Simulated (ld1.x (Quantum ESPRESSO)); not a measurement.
## Before and after: TM potential for radon (Rn)

ld1.x (Quantum ESPRESSO) 7.5 input, shortened:

```
&input
   title='Rn', zed=86., rel=2, dft='PBE', iswitch=3,
   config='[Xe] 4f14 5d10 6s2 6p6', rel_dist='average'
 /
 &inputp
   pseudotype=2, tm=.true., lloc=0,
   nlcc=.true., new_core_ps=.true., rcore=1.20
 /
3
6P  2  1   6.00   0.00  1.70  1.70  0.0
5D  3  2  10.00   0.00  1.20  1.20  0.0
6S  1  0   2.00   0.00  1.75  1.75  0.0
 &test
   configts(1)='5d10 6s2 6p6'
 /
```

Open shells are filled in proportion to 2j + 1 (rel_dist='average').

Change: all radii but the core radius scaled by about 1.41 (s 2.46, p 2.40, d 1.70 bohr).

Cutoffs: the cutoffs (Ry, on a coarse ladder) from which the occupation-weighted sum of valence levels, in a spherical-Bessel basis at the reference potential, stays within 10 and 1 mRy of its value at 400 Ry; they do not see the model core or the augmentation charge, which bear on the density cutoff. Errors are all-electron minus pseudo energies relative to the spin-unpolarised reference configuration.

Problem. Predict the effect on cutoff, ghosts and configuration errors.

Solution. The potential gets softer (110 Ry and 160 Ry → 70 Ry and 110 Ry); the number of tests with a reliable result goes from 6 to 7; of the 6 tests that both files solve, the error grows in 5 and shrinks in 1 by more than 15 % and 0.3 meV (median size 28.3 → 49.4 meV); neither file shows a bound ghost. A larger radius leaves more room for a smooth pseudo-wave, so fewer plane waves are needed.

| quantity | base | changed |
| --- | --- | --- |
| cutoff, loose | 110 Ry | 70 Ry |
| cutoff, tight | 160 Ry | 110 Ry |
| loose cutoff by channel (10 mRy a level) | p 35 Ry, d 55 Ry, s 30 Ry | p 15 Ry, d 60 Ry, s 12 Ry |
| bound ghosts | none | none |
| tests with a reliable result | 6 of 7 | 7 of 7 |
| error for 5d10 6s2 6p4, meV [ΔE 32.66 eV] | +17 | +28 |
| error for 5d10 6s2 6p3, meV [ΔE 62.66 eV] | +40 | +71 |
| error for 5d10 6s2 6p2, meV [ΔE 102.59 eV] | +67 | +131 |
| error for 5d10 6s2 6p5.5, meV [ΔE 4.97 eV] | +0.7 | +1.2 |
| error for 5d10 6s1 6p6, meV [ΔE 26.55 eV] | +8.9 | -15 |
| error for 5d9 6s2 6p6, meV [ΔE 52.92 eV] | -145 | -105 |

Cost: of two timed runs behind this, the shorter took 1.8 s of wall time and the longer 1.9 s, on one thread (processor not recorded).
